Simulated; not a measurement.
Cost against result

Saddle point of CH8BNO2, singlet (BNH₄O₂ ([NH2][B]([OH])[OH]) + CH₄ → CH₅BO₂ ([CH3][B]([OH])[OH]) + NH₃ (still joined by a long B–N bond); bonds formed: B1–C6, N2–H5; bonds broken: H5–C6; bonds weakened to dative contacts: B1–N2), PBE0-D4/def2-TZVP structure:

```xyz
13
angstrom
B 0.0242 -0.6258 -0.0401
N 1.4936 -0.0962 -0.2547
O -0.4146 -1.2663 -1.1961
O -0.2724 -1.2343 1.1896
H 0.5898 0.7933 -0.1519
C -0.7772 1.1469 0.0357
H 1.8872 -0.3071 -1.1611
H 2.1485 -0.2666 0.4940
H -1.2316 -1.7426 -1.0381
H -0.2287 -0.6446 1.9419
H -0.6737 1.7493 0.9453
H -1.7620 0.6792 0.0682
H -0.7830 1.8147 -0.8326
```

Barriers are electronic and count from the start structure reached by relaxing down the imaginary mode.

Program: an electronic-structure code. Basis: as named in each row. Cores are frozen in the correlated methods. B3LYP uses VWN-RPA correlation. Extrapolation: Hartree–Fock as exp(−7.88 √X), correlation as X^−2.97.

Times are rough, for one single point on 8 threads of a shared host (Oxide Virtual Turin-like).

The estimate by CCSD(T) at an estimated basis limit (MP2 extrapolated from triple and quadruple zeta, plus CCSD(T) − MP2 in triple zeta) is 2.898 eV.

```json
{"method": "HF", "basis": "STO-3G", "time (s)": "under 1", "barrier (eV)": "4.175", "method less estimate": "1.278"}
{"method": "PBE-D4", "basis": "STO-3G", "time (s)": "under 1", "barrier (eV)": "2.873", "method less estimate": "-0.025"}
{"method": "B3LYP-D4", "basis": "6-31G", "time (s)": "under 1", "barrier (eV)": "2.940", "method less estimate": "0.042"}
{"method": "SPW92", "basis": "def2-SVP", "time (s)": "under 1", "barrier (eV)": "1.913", "method less estimate": "-0.984"}
{"method": "PBE0-D4", "basis": "def2-SVP", "time (s)": "1", "barrier (eV)": "2.510", "method less estimate": "-0.387"}
{"method": "PBE-D4", "basis": "def2-SVP", "time (s)": "1", "barrier (eV)": "2.322", "method less estimate": "-0.576"}
{"method": "SPW92", "basis": "def2-TZVPP", "time (s)": "2", "barrier (eV)": "2.132", "method less estimate": "-0.765"}
{"method": "PBE-D4", "basis": "def2-TZVPP", "time (s)": "2", "barrier (eV)": "2.511", "method less estimate": "-0.387"}
{"method": "BLYP-D4", "basis": "def2-TZVPP", "time (s)": "2", "barrier (eV)": "2.806", "method less estimate": "-0.092"}
{"method": "wB97M-V", "basis": "def2-SVP", "time (s)": "3", "barrier (eV)": "2.600", "method less estimate": "-0.297"}
{"method": "PBE0-D4", "basis": "def2-TZVPP", "time (s)": "3", "barrier (eV)": "2.668", "method less estimate": "-0.229"}
{"method": "BHLYP-D4", "basis": "def2-TZVPP", "time (s)": "3", "barrier (eV)": "3.127", "method less estimate": "0.229"}
{"method": "B3LYP-D4", "basis": "def2-TZVPP", "time (s)": "3", "barrier (eV)": "2.917", "method less estimate": "0.020"}
{"method": "CAM-B3LYP-D4", "basis": "def2-TZVPP", "time (s)": "3", "barrier (eV)": "2.941", "method less estimate": "0.043"}
{"method": "r2SCAN0-D4", "basis": "def2-TZVPP", "time (s)": "3", "barrier (eV)": "2.774", "method less estimate": "-0.124"}
{"method": "r2SCAN-D4", "basis": "def2-TZVPP", "time (s)": "4", "barrier (eV)": "2.676", "method less estimate": "-0.221"}
{"method": "CCSD(T)", "basis": "def2-SVP", "time (s)": "6", "barrier (eV)": "2.908", "method less estimate": "0.011"}
{"method": "B97M-V", "basis": "def2-TZVPP", "time (s)": "6", "barrier (eV)": "2.885", "method less estimate": "-0.012"}
{"method": "wB97X-V", "basis": "def2-TZVPP", "time (s)": "6", "barrier (eV)": "2.846", "method less estimate": "-0.051"}
{"method": "wB97M-V", "basis": "def2-TZVPP", "time (s)": "6", "barrier (eV)": "2.810", "method less estimate": "-0.087"}
{"method": "B2PLYP", "basis": "def2-TZVPP", "time (s)": "6", "barrier (eV)": "2.960", "method less estimate": "0.062"}
{"method": "PBE-QIDH", "basis": "def2-TZVPP", "time (s)": "6", "barrier (eV)": "2.786", "method less estimate": "-0.112"}
{"method": "RPA on PBE", "basis": "def2-TZVPP", "time (s)": "6", "barrier (eV)": "2.861", "method less estimate": "-0.037"}
{"method": "MP2", "basis": "def2-QZVPP", "time (s)": "19", "barrier (eV)": "2.813", "method less estimate": "-0.085"}
{"method": "CCSD(T)", "basis": "def2-TZVPP", "time (s)": "120", "barrier (eV)": "2.874", "method less estimate": "-0.023"}
```

All methods are single points on the PBE0-D4 structures.

T1 diagnostic: at most 0.011.

Labels in which every atom is bracketed show which atoms are joined, not bond orders.
